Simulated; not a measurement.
Rg, configuration [Rn] 5f14 6d10 7s1 (a chosen configuration; the ground configuration is not known). Method: scalar-relativistic Kohn-Sham, r2SCAN, spin-polarised, spherical densities, finite nucleus; open shells are filled with parallel spins first (spin-orbit coupling, left out, can overturn this in heavy ions); meta-GGA in the generalised Kohn-Sham scheme; Fermi nuclear charge, rms radius 6.05 fm (estimated from 0.836 A^(1/3) + 0.57 fm); computed with a radial shooting solver on a logarithmic mesh with Libxc functionals.

Normalised radial functions P(r) = r R(r), r in bohr:

| r | 6p up |
|---|---|
| 0.00115 | 0.0071 |
| 0.001349 | 0.0090 |
| 0.001571 | 0.0114 |
| 0.001843 | 0.0144 |
| 0.002146 | 0.0181 |
| 0.002518 | 0.0228 |
| 0.002932 | 0.0285 |
| 0.00344 | 0.0358 |
| 0.004005 | 0.0444 |
| 0.0047 | 0.0553 |
| 0.005471 | 0.0678 |
| 0.006421 | 0.0834 |
| 0.007475 | 0.1006 |
| 0.008772 | 0.1212 |
| 0.01021 | 0.1427 |
| 0.01198 | 0.1666 |
| 0.01395 | 0.1890 |
| 0.01637 | 0.2100 |
| 0.01906 | 0.2244 |
| 0.02237 | 0.2293 |
| 0.02604 | 0.2196 |
| 0.03056 | 0.1891 |
| 0.03557 | 0.1373 |
| 0.04174 | 0.0579 |
| 0.0486 | -0.0372 |
| 0.05703 | -0.1464 |
| 0.06639 | -0.2401 |
| 0.07791 | -0.3015 |
| 0.0907 | -0.2992 |
| 0.1064 | -0.2146 |
| 0.1239 | -0.0592 |
| 0.1454 | 0.1491 |
| 0.1693 | 0.3296 |
| 0.1986 | 0.4228 |
| 0.2313 | 0.3628 |
| 0.2714 | 0.1356 |
| 0.3159 | -0.1746 |
| 0.3708 | -0.4752 |
| 0.4316 | -0.6065 |
| 0.5065 | -0.4963 |
| 0.5897 | -0.1678 |
| 0.692 | 0.3036 |
| 0.8056 | 0.7274 |
| 0.9453 | 1.0202 |
| 1.101 | 1.0999 |
| 1.291 | 0.9972 |
| 1.503 | 0.7912 |
| 1.764 | 0.5438 |
| 2.054 | 0.3378 |
| 2.41 | 0.1801 |
| 2.806 | 0.0872 |
| 3.293 | 0.0350 |
| 3.834 | 0.0123 |
| 4.499 | 0.0033 |
| 5.237 | 0.0008 |
| 6.146 | 0.0001 |
| 7.155 | 0.0000 |
| 8.396 | 0.0000 |

6p up: eigenvalue -57.392 eV, 4 radial nodes at r = 0.0459, 0.130, 0.291, 0.626 bohr, <r> = 1.20 bohr, 90 % of the charge inside 1.73 bohr.

Run time: the run behind this took 0.44 s of wall time on one thread (processor not recorded).
